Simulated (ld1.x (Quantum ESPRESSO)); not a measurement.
**polonium (Po), PAW: configuration errors across variants**

- Element: Po (Z = 84)
- Generator: ld1.x (Quantum ESPRESSO) 7.5
- Type: PAW
- Functional: PBE
- Relativity: fully relativistic
- Frozen core: [Xe] 4f14
- Valence charge: 16
- Reference configuration: 5d10 6s2 6p3 (charge +1)
- Partial waves: 6s (bound): rcut 1.65, rcutus 1.90 bohr; 6s channel at -0.15 Ry: rcut 1.65, rcutus 1.90 bohr; 6p (bound): rcut 2.10, rcutus 2.30 bohr; 6p channel at -0.15 Ry: rcut 2.10, rcutus 2.30 bohr; 5d (bound): rcut 1.35, rcutus 1.85 bohr; 5d channel at -2.55 Ry: rcut 1.35, rcutus 1.85 bohr; 5f channel at 0.2 Ry: rcut 1.90, rcutus 2.30 bohr; 5f channel at 1.35 Ry: rcut 1.90, rcutus 2.30 bohr
- Local potential: all-electron potential smoothed inside 1.40 bohr (lloc = -2)
- Core correction: a·sin(br)/r model core inside 1.10 bohr
- Augmentation charge: BESSEL, radius 1.25 bohr

Open shells are filled in proportion to 2j + 1 (rel_dist='average').

All-electron excitation energies from the reference (eV): (1) 5d10 6s2 6p4 -9.386; (2) 5d10 6s2 6p2 17.197; (3) 5d10 6s2 6p1 42.945; (4) 5d9 6s2 6p4 30.135; (5) 5d10 6s2 6p4.3 -10.823; (6) 5d10 6s1 6p4 11.865; (7) 5d10 6s2 6p3.5 -5.614.

4 further variants failed, have other tests or too few solved ones, and are left out.

Errors AE − PS in meV (a dash: test not solved or not reliable):

| change | (1) | (2) | (3) | (4) | (5) | (6) | (7) | bound ghosts |
| --- | --- | --- | --- | --- | --- | --- | --- | --- |
| base | +0.3 | +0.3 | +1.9 | +100 | +0.5 | -0.8 | +0.1 | not determined |
| all radii but the core radius scaled by about 1.11 (s 2.12, p 2.56, d 2.06, f 2.56 bohr, rcut 1.84/2.34/1.50/2.12); local potential all-electron potential smoothed inside 1.56 bohr (lloc = -2); augmentation BESSEL, radius 1.40 bohr | +0.5 | +0.9 | +5.0 | +260 | +0.8 | -0.8 | +0.2 | not determined |
| all radii but the core radius scaled by about 1.19 (s 2.26, p 2.74, d 2.20, f 2.74 bohr, rcut 1.96/2.50/1.60/2.26); local potential all-electron potential smoothed inside 1.66 bohr (lloc = -2); augmentation BESSEL, radius 1.48 bohr | +0.6 | +0.9 | +4.9 | – | – | – | – | not determined |
| all radii but the core radius scaled by about 1.26 (s 2.40, p 2.90, d 2.34, f 2.90 bohr, rcut 2.08/2.66/1.70/2.40); local potential all-electron potential smoothed inside 1.78 bohr (lloc = -2); augmentation BESSEL, radius 1.58 bohr | +0.4 | +0.4 | +3.2 | – | – | – | – | not determined |
| all radii but the core radius scaled by about 1.30 (s 2.46, p 2.98, d 2.40, f 2.98 bohr, rcut 2.14/2.72/1.74/2.46); local potential all-electron potential smoothed inside 1.82 bohr (lloc = -2); augmentation BESSEL, radius 1.62 bohr | +0.4 | +0.7 | +2.2 | – | – | – | – | not determined |

Task: Give the same row for: all radii but the core radius scaled by about 0.95 (s 1.80, p 2.18, d 1.74, f 2.18 bohr, rcut 1.56/1.98/1.28/1.80); local potential all-electron potential smoothed inside 1.32 bohr (lloc = -2); augmentation BESSEL, radius 1.18 bohr.

Result: +0.3, -0.4, -2.2, -62, +0.4, -0.5, +0.1; bound ghosts: not determined.

Timing: 6 timed runs behind this took 4 to 4.9 s of wall time each (median 4.4 s), on one thread (processor not recorded).
